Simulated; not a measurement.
The protactinium ion Pa2+, 89 electrons, occupied as [Rn] 5f2 6d1 (the NIST ground configuration).

Calculated with a radial shooting solver on a logarithmic mesh with Libxc functionals: Dirac Kohn-Sham, Wu-Cohen GGA, spin-unpolarised, spherical densities, finite nucleus; open shells are shared between the two j in proportion to 2j + 1; Fermi nuclear charge, rms radius 5.6995 fm.

Energy parts (eV):
| part | energy |
|---|---|
| total | -742438.44 |
| kinetic | 902756.29 |
| electron-nucleus | -1908993.21 |
| Hartree | 276504.91 |
| exchange-correlation | -12706.43 |

Orbitals (lengths in bohr, moments of r in powers of bohr):
| orbital | occ. | eigenvalue (eV) | <1/r> |
|---|---|---|---|
| 1s1/2 | 2 | -112633.2 | 120.1 |
| 2s1/2 | 2 | -20960.03 | 30.30 |
| 2p1/2 | 2 | -20226.28 | 30.28 |
| 2p3/2 | 4 | -16601.08 | 22.50 |
| 3s1/2 | 2 | -5279.794 | 11.04 |
| 3p1/2 | 2 | -4941.421 | 10.96 |
| 3p3/2 | 4 | -4108.705 | 8.902 |
| 3d3/2 | 4 | -3562.305 | 8.806 |
| 3d5/2 | 6 | -3392.315 | 8.386 |
| 4s1/2 | 2 | -1344.128 | 4.730 |
| 4p1/2 | 2 | -1191.290 | 4.623 |
| 4p3/2 | 4 | -975.4078 | 3.916 |
| 4d3/2 | 4 | -729.0841 | 3.735 |
| 4d5/2 | 6 | -689.2511 | 3.587 |
| 4f5/2 | 6 | -365.8270 | 3.315 |
| 4f7/2 | 8 | -355.5601 | 3.260 |
| 5s1/2 | 2 | -305.6379 | 2.089 |
| 5p1/2 | 2 | -246.7226 | 1.978 |
| 5p3/2 | 4 | -196.4216 | 1.717 |
| 5d3/2 | 4 | -109.8335 | 1.492 |
| 5d5/2 | 6 | -102.4180 | 1.437 |
| 6s1/2 | 2 | -58.2178 | 0.8788 |
| 6p1/2 | 2 | -41.3467 | 0.7773 |
| 6p3/2 | 4 | -33.1064 | 0.6719 |
| 5f5/2 | 0.857143 | -15.3542 | 0.8805 |
| 5f7/2 | 1.14286 | -14.6308 | 0.8570 |
| 7s1/2 | 0 | -14.4701 | 0.3541 |
| 6d3/2 | 0.4 | -14.3341 | 0.4638 |
| 6d5/2 | 0.6 | -13.6812 | 0.4456 |
| 7p1/2 | 0 | -10.7450 | 0.2965 |
| 7p3/2 | 0 | -9.5224 | 0.2652 |

The highest occupied level is 6d5/2 at -13.681 eV. The configuration is held as typed, so some empty levels lie below it. The density falls to 0.001 e/bohr^3 at r = 4.10 bohr.

Time and hardware: the run behind this took 0.32 s of wall time on one thread (processor not recorded).
